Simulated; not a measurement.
Reactions of CH$_{6}$AlFOSi, SMILES `[CH3][Al]([OH])[SiH2]F`.

Program: an electronic-structure code. Geometries: PBE0-D4/def2-TZVP. ΔE: electronic, gas phase. CBS: MP2 limit from def2 TZ/QZ plus the TZ coupled-cluster correction, frozen cores. This one scheme is used for every species. Functionals use def2-TZVPP. def2 core potentials past Kr. For Br, In, Se outer-core shells are correlated without core-valence functions, which leaves a few kJ/mol of doubt a bond. Scalar relativity is left out up to krypton. One conformer a species, not always the lowest.

| reaction | PBE0-D4 (kJ/mol) | CCSD(T)/CBS(def2) (kJ/mol) |
| --- | --- | --- |
| `[CH3][Al]([OH])[SiH2]F` + `CC(Cl)CF` → `C[SiH2][Al]([CH3])[OH]` + `FCC(F)Cl` | 159 | 177 |
| `[CH3][Al]([OH])[SiH2]F` + `N[SiH](F)[SeH]` → `[CH3][Al]([OH])[SeH]` + `N[SiH](F)[SiH2]F` | -49 | -51 |
| `[CH3][Al]([OH])[SiH2]F` + `C=N` → `C=N[SiH2]F` + `[CH3][AlH][OH]` | -48 | -59 |
| `[CH3][Al]([OH])[SiH2]F` + H–F → `[CH3][Al]([OH])[F]` + `F[SiH3]` | -182 | -200 |
| `[CH3][Al]([OH])[SiH2]F` + HBr → `[CH3][Al]([OH])[Br]` + `F[SiH3]` | -169 | -182 |
| `[CH3][Al]([OH])[SiH2]F` + `OC(O)F` → `OC(F)O[SiH2]F` + `[CH3][AlH][OH]` | -100 | -118 |
| `[CH3][Al]([OH])[SiH2]F` + `[InH3]` → `F[SiH2][InH2]` + `[CH3][AlH][OH]` | -20 | -26 |
| `[CH3][Al]([OH])[SiH2]F` + `C[SiH2]N` → `C[SiH2]N[SiH2]F` + `[CH3][AlH][OH]` | -78 | -92 |
| `[CH3][Al]([OH])[SiH2]F` + `C#CO[SiH3]` → `[CH3][Al]([OH])[SiH3]` + `C#CO[SiH2]F` | -30 | -31 |
| `[CH3][Al]([OH])[SiH2]F` + CH₄ → `C[SiH2]F` + `[CH3][AlH][OH]` | 1 | -8 |

Largest T1 diagnostic: 0.014, for `[InH3]`.

Wall times of runs on species here (2 to 14 atoms): PBE0-D4/def2-TZVPP single point (26 runs), 0.15 to 11 s each; PBE0-D4/def2-TZVP vibrational analysis (23 runs), 1.2 s to 4.7 min each. They ran on 2 to 4 threads of various AMD EPYC, Arm Neoverse and Intel Xeon processors (where recorded). Some hosts were shared, so the times are rough. The program was a development build.
